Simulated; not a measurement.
Reactions of CH₅AlN₂O, SMILES `N=C(O)[NH][AlH2]`.

Computed with an electronic-structure code on PBE0-D4/def2-TZVP structures; ΔE is electronic, products minus reactants. CBS: MP2 limit from def2 TZ/QZ plus the TZ coupled-cluster correction, frozen cores. This one scheme is used for every species. def2 core potentials past Kr. For I, Sn outer-core shells are correlated without core-valence functions, which leaves a few kJ/mol of doubt a bond. One conformer a species, not always the lowest.

Question: Order these by ΔE at CCSD(T)/CBS, lowest first. (Estimate.)
A. `N=C(O)[NH][AlH2]` + `CS[SiH3]` → `[AlH2][S][SiH3]` + `CNC(=N)O`
B. `N=C(O)[NH][AlH2]` + CH₄ → `[AlH3]` + `CNC(=N)O`
C. `N=C(O)[NH][AlH2]` + H₂O → `N=C(O)O` + `[NH2][AlH2]`
D. `N=C(O)[NH][AlH2]` + `NC[SiH2]N` → `NC[SiH2][NH][AlH2]` + `N=C(N)O`
E. `N=C(O)[NH][AlH2]` + HI → `[AlH2][I]` + `N=C(N)O`
F. `N=C(O)[NH][AlH2]` + `[SH][SnH3]` → `[AlH2][S][SnH3]` + `N=C(N)O`
G. `N=C(O)[NH][AlH2]` + `C=CC` → `C/C=[CH]/[AlH2]` + `N=C(N)O`

Answer: E (-49.3 kJ/mol), F (-21.5 kJ/mol), A (-5.1 kJ/mol), D (+4.8 kJ/mol), C (+24.7 kJ/mol), G (+99.7 kJ/mol), B (+188.3 kJ/mol).

Largest T1 diagnostic: 0.014, for `N=C(O)[NH][AlH2]`.

Wall-clock times of runs on species here (2 to 14 atoms): PBE0-D4/def2-TZVP relaxation (18 runs), 0.8 s to 3.1 min each; PBE0-D4/def2-TZVP vibrational analysis (14 runs), 0.8 s to 2.5 min each. They ran on 2 to 4 threads of various Arm Neoverse and Intel Xeon processors (where recorded). Some hosts were shared with other jobs. The program was a development build.
